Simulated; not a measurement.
The numbers below are computed, except where a source is named.
Fractional charge and spin in the 6d shell of thorium: the spin-up occupation runs from 0 to 1 and the spin-down occupation from 0 to 1; the fullest corner is Th, [Rn] 7s2 6d(up 1, down 1). Code: a radial shooting solver on a logarithmic mesh with Libxc functionals. Model: scalar-relativistic Kohn-Sham, PBEsol, spin-polarised, spherical densities, point nucleus. Energy (eV) minus the two flat planes that join the four corners (they meet along the diagonal where the two added fractions sum to one electron); zero is where a piecewise linear energy would lie.

down \ up       0    0.25     0.5    0.75       1
0           0.000  -0.684  -0.905  -0.673   0.000
0.25       -0.684  -0.868  -0.602   0.102  -0.586
0.5        -0.905  -0.602   0.136  -0.521  -0.771
0.75       -0.673   0.102  -0.521  -0.740  -0.569
1           0.000  -0.586  -0.771  -0.569   0.000

Corners above the fullest one (they belong to Th+ and the next ion): (up 1, down 0) 6.092 eV, (up 0, down 1) 6.092 eV, (up 0, down 0) 19.455 eV. With half an added electron in each spin the energy lies 0.136 eV from the planes, and with half an added electron in spin up alone -0.905 eV. The planes are only a guide here: the flat-plane condition holds for ground states with one frontier orbital, while this shell is degenerate and averaged over m.

Cost: 15 timed runs behind this took 0.38 to 0.41 s of wall time each (median 0.39 s), on one thread (processor not recorded).
